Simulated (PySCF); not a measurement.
fluorine atom (F), doublet.

Input for PySCF:
```python
from pyscf import gto, scf, dft

mol = gto.Mole()
mol.atom = '''
    F     0.00000000    0.00000000    0.00000000
'''
mol.basis = '3-21g'
mol.spin = 1
mol.verbose = 3
mol.build()

mf = dft.UKS(mol)
mf.xc = 'revpbe'
mf.kernel()
```

### Question
What does this run give for the total energy, number of basis functions, HOMO energy, dipole moment?

### Answer

```
Quantity                        Result
-------------------------  -----------
total energy               -99.1420 Eh
number of basis functions            9
HOMO energy                   -7.99 eV
dipole moment                   0.00 D
```

These values belong to the state on which the SCF converged, which isn't shown to be the lowest.
